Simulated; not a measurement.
Basis sets compared for [Cu(CN)4]- (CuC4N4⁻). Total charge -1; singlet. Geometry r2SCAN-D4/def2-SVPD. The program on 4 threads of Intel Xeon 6975P-C on a shared host; times are rough, and most runs start from earlier orbitals.

Cartesian coordinates in Å:
```
Cu 0.0001 -0.0002 0.0000
C 1.8309 -0.3284 -0.2700
N 2.9676 -0.5311 -0.4385
C 0.3345 1.8492 0.0180
N 0.5405 2.9977 0.0304
C -1.8309 0.3284 0.2685
N -2.9679 0.5325 0.4335
C -0.3342 -1.8498 -0.0165
N -0.5405 -2.9982 -0.0255
```

| level | functions | energy (Eh) | HOMO (eV) | LUMO (eV) | wall time |
| --- | --- | --- | --- | --- | --- |
| PBE-D4/def2-SVPD | 194 | -2010.8312 | -4.38 | -0.98 | 1.4 s |
| PBE0-D4/def2-SVPD | 194 | -2010.7910 | -5.81 | -0.26 | 2.1 s |

(1) Estimate the rows for PBE-D4/def2-TZVPD, PBE0-D4/def2-TZVPD (with forces).

## Answers

(1) 
```csv
level,functions,energy (Eh),HOMO (eV),LUMO (eV),wall time
PBE-D4/def2-TZVPD,344,-2011.4829,-4.40,-0.97,3.1 s
PBE0-D4/def2-TZVPD (with forces),344,-2011.4384,-5.80,-0.21,9 s
```
